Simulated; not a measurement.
Reactions of CH7B2N (`BN(B)C`).

Calculated with an electronic-structure code (gas phase, PBE0-D4/def2-TZVP geometries, no zero-point term in ΔE). CCSD(T)/CBS is the MP2 limit (def2-TZVPP, def2-QZVPP) plus CCSD(T) − MP2 in def2-TZVPP, frozen cores. This one scheme is used for every species. Functionals use def2-TZVPP. No spin–orbit coupling; open shells (•) take unrestricted orbitals. def2 core potentials past Kr. For Ta outer-core shells are correlated without core-valence functions, which leaves a few kJ/mol of doubt a bond. One conformer a species, not always the lowest.

| reaction | PBE-D4 (kJ/mol) | HF/CBS(def2) (kJ/mol) | r2SCAN-D4 (kJ/mol) | MP2/CBS(def2) (kJ/mol) |
| --- | --- | --- | --- | --- |
| `BN(B)C` + `C#CS` → `BSC#C` + `BNC` | 3 | 104 | 13 | 19 |
| `BN(B)C` → `BNB` + `[CH2]` (triplet) | 407 | 250 | 376 | 412 |
| `BN(B)C` → `[CH3]`• + `B[N]B`• | 344 | 239 | 318 | 414 |
| `BN(B)C` + `CCN[SiH2]Cl` → `BN(CC)[SiH2]Cl` + `BNC` | -46 | -25 | -43 | -39 |
| `BN(B)C` → `[BH2]`• + `B[N]C`• | 540 | 455 | 528 | 613 |
| `BN(B)C` + `[NH]=[Ta]([F])([F])[F]` → `C[N]=[Ta]([F])([F])[F]` + `BNB` | -26 | -26 | -25 | -28 |
| `BN(B)C` + `OC(F)Cl` → `BOC(F)Cl` + `BNC` | -29 | -30 | -29 | -24 |
| `BN(B)C` + `CB(O)F` → `BCB(O)F` + `BNC` | 80 | 97 | 84 | 93 |

Q: Give the CCSD(T)/CBS values in the same order. (Estimate.)

A: The calculation gave: 36, 400, 378, -40, 579, -21, -27, 90 kJ/mol.

Largest T1 diagnostic: 0.024, for `B[N]B`•.

Wall-clock times of runs on species here (3 to 15 atoms): PBE-D4/def2-TZVPP single point (18 runs), 0.45 to 3.5 s each on 2 to 4 threads, plus one NVIDIA H100 GPU for one of the runs; PBE0-D4/def2-TZVP vibrational analysis (17 runs), 1.7 s to 3 min each on 2 to 4 threads. They ran on various AMD EPYC, Arm Neoverse and Intel Xeon processors (where recorded). Some hosts and some GPUs were shared, so the times are rough. The program was a development build.
